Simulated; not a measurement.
## Nudged elastic band run: BH₃O₂Si

input.yaml

```yaml
crystal:
  periodic: [false, false, false]
  atoms:
    - { symbol: O, position_ang: [-1.063484, 0.680761, -1.233537] }
    - { symbol: Si, position_ang: [0.062849, 0.549081, 0.036289] }
    - { symbol: B, position_ang: [1.175074, -0.945805, 0.128977] }
    - { symbol: O, position_ang: [-0.03459, -1.183464, 0.646721] }
    - { symbol: H, position_ang: [-1.89865, 1.057723, -0.794446] }
    - { symbol: H, position_ang: [-0.327495, 1.346392, 1.185093] }
    - { symbol: H, position_ang: [2.147396, -1.572689, -0.014798] }
basis:
  gaussian: { orbitals: STO-3G }
hamiltonian:
  xc: r2scanh
neb:
  order_check: false
  images: 5
  f_tol: 0.05
  max_iterations: 60
  initial_path: idpp
  final_atoms:
    - { symbol: O, position_ang: [-1.44921388, 0.90442095, -0.6651144] }
    - { symbol: Si, position_ang: [-0.01955379, 0.63792571, 0.21692593] }
    - { symbol: B, position_ang: [1.05707931, -0.88175397, 0.06144806] }
    - { symbol: O, position_ang: [-0.04382237, -1.1146378, 0.78331302] }
    - { symbol: H, position_ang: [-1.27587476, 0.49657408, -1.57840045] }
    - { symbol: H, position_ang: [-0.16974699, 1.41816187, 1.42401004] }
    - { symbol: H, position_ang: [1.96223248, -1.52869185, -0.2878832] }
```

Launched with:

```bash
$ dft run input.yaml --threads 1 --pin off --max-ram 2048MiB --backend cpu --events-out ev --progress --plain --runs-dir out
```

Output, in part (warnings, iteration lines, the closing report on the highest movable image, with atoms numbered from 0):

```
NEB end point (image 0): max|allowed force component| = 1.339e-2 eV/Å (the criterion of neb.relax_end_points is 1.000e-2)
NEB end point (image 6): max|allowed force component| = 1.332e-2 eV/Å (the criterion of neb.relax_end_points is 1.000e-2)
NEB iter   1: max|band force component| = 1.199e0 eV/Å  barrier→ = 0.4474 eV  barrier← = 0.5218 eV  Δτ_max = 0.0882 Å  (152 SCF iters)
NEB iter   2: max|band force component| = 1.074e0 eV/Å  barrier→ = 0.3251 eV  barrier← = 0.3995 eV  Δτ_max = 0.1996 Å  (130 SCF iters)
NEB iter   3: max|band force component| = 7.941e-1 eV/Å  barrier→ = 0.2271 eV  barrier← = 0.3015 eV  Δτ_max = 0.0910 Å  (142 SCF iters)
NEB iter   4: max|band force component| = 1.456e-1 eV/Å  barrier→ = 0.1769 eV  barrier← = 0.2513 eV  CI = image 3  Δτ_max = 0.0334 Å  (130 SCF iters)
NEB iter   5: max|band force component| = 1.024e-1 eV/Å  barrier→ = 0.1744 eV  barrier← = 0.2488 eV  CI = image 3  Δτ_max = 0.0081 Å  (128 SCF iters)
NEB iter   6: max|band force component| = 4.325e-2 eV/Å  barrier→ = 0.1740 eV  barrier← = 0.2483 eV  CI = image 3  Δτ_max = 0.0000 Å  (217 SCF iters)
Total energy: -12537.65588658 eV, -460.7503555035 hartree
Atom 0 at    -1.027744     1.110644    -1.087322 Å, force    -0.020766    -0.000102    -0.009221 eV/Å
Atom 1 at     0.127589     0.657430     0.095101 Å, force     0.016449     0.038771     0.006464 eV/Å
Atom 2 at     1.037854    -0.967313     0.101361 Å, force    -0.031635    -0.043093     0.015830 eV/Å
Atom 3 at    -0.194422    -1.036211     0.641164 Å, force     0.016673    -0.002591    -0.010019 eV/Å
Atom 4 at    -1.765613     0.418932    -0.982148 Å, force     0.013035    -0.003090     0.002383 eV/Å
Atom 5 at     0.012041     1.510555     1.264719 Å, force    -0.002593    -0.000988    -0.000301 eV/Å
Atom 6 at     1.871396    -1.762038    -0.078577 Å, force     0.008837     0.011093    -0.005136 eV/Å
Dipole moment:    -0.054259     0.060073     0.061724 e Å
```

The forces met the threshold. A vibrational analysis at the climbing image gives one clearly imaginary mode, 407i cm⁻¹: a first-order saddle point. Limits of this set-up: minimal basis.

Final band (atoms are numbered from 1 in the order of the input):

```csv
image,path coordinate (Å),energy (kJ/mol),dihedral H5–O1–Si2–B3 (°)
0,0.00,0.0,140
1,0.34,3.4,115
2,0.68,11.7,90
3,1.02,16.8,62
4,1.38,10.1,29
5,1.74,-2.0,-5
6,2.09,-7.2,-35
```

The run took 62 s on 1 CPU thread of a shared host.
